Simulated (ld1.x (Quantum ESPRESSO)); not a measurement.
# Transferability test, TM semilocal potential for potassium

```
Element                 : potassium (K)
Generator               : ld1.x (Quantum ESPRESSO) 7.5
Type                    : norm-conserving Troullier–Martins (semilocal form)
Functional              : PBE
Relativity              : scalar-relativistic
Frozen core             : [Ne]
Valence charge          : 9
Reference configuration : 3s2 3p6 4s1 4p0
Partial waves           : 3p (bound): rc 1.30 bohr; 3d channel at -0.05 Ry: rc 1.80 bohr; 3s (bound): rc 1.80 bohr
Local potential         : the s channel
Core correction         : Bessel-smoothed model core, default radius (core density twice the valence density)
```

Occupied shells without a wave of their own: 4s. They enter only through the test configuration that unscreens the potential, and ld1.x also counts them in the model core charge.

Energies are relative to the spin-unpolarised reference configuration 3s2 3p6 4s1 4p0; without spin polarisation the order of configurations can differ from experiment.

ld1.x takes every shell without a wave as core, so the model core holds the 4s electrons as well and exchange and correlation see them twice. This cancels in the reference configuration, but the file is broken for other ones, and its errors say nothing about a proper core correction.

```csv
valence configuration,charge,ΔE all-electron (eV),error AE − PS (meV)
3s2 3p6 4s0 4p0,+1,4.314,-353
3s2 3p6 4s0.5 4p0,+0.5,1.641,-111
3s2 3p6 4s0 4p1,0,1.553,-158
3s1 3p6 4s1 4p0,+1,41.994,-2.7
3s2 3p5 4s1 4p0,+1,24.930,+57
```

The run behind this took 3.3 s of wall time on one thread (processor not recorded).
